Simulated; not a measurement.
Species: Es LX. Configuration: [Kr] 4d4. Method: Dirac Kohn-Sham, PBE, spin-unpolarised, spherical densities, point nucleus; open shells are shared between the two j in proportion to 2j + 1; computed with a radial shooting solver on a logarithmic mesh with Libxc functionals.

Radial electron density D(r) = 4 pi r^2 rho(r):

r (bohr)  D(r) (e/bohr)
0.001663          62.55
0.001875          70.75
0.002114          79.60
0.002384          89.02
0.002688          98.88
0.00303           109.0
0.003389          118.5
0.003821          128.3
0.004309          137.6
0.004858          145.9
0.005477          152.7
0.006176          157.6
0.006963          160.5
0.007788          161.0
0.008781          159.4
0.009901          155.7
0.01116           150.8
0.01259           145.6
0.01419           141.4
0.01587           139.4
0.0179            140.7
0.02018           146.1
0.02275           155.4
0.02565           167.4
0.02892           179.8
0.03235           189.0
0.03648           193.7
0.04113           191.2
0.04637           181.9
0.05228           168.8
0.05895           156.8
0.06593           151.2
0.07434           154.0
0.08382           164.2
0.0945            175.7
0.1066            179.8
0.1201            169.7
0.1355            145.6
0.1515            116.6
0.1708            88.91
0.1926            72.68
0.2172            68.24
0.2448            68.50
0.2761            64.75
0.3088            54.14
0.3482            37.59
0.3925            21.36
0.4426            9.778
0.499             3.539
0.5626           0.9898
0.6293           0.2331
0.7096          0.03654
0.8            0.004040
0.902         0.0003029

D(r) has 4 maxima, at r = 0.00760, 0.0371, 0.105, 0.241 bohr, and minima at 0.0163, 0.0675, 0.221 bohr, inside which lie 2.12, 10.84, 29.92 electrons.

The run behind this took 0.11 s of wall time on one thread (processor not recorded).
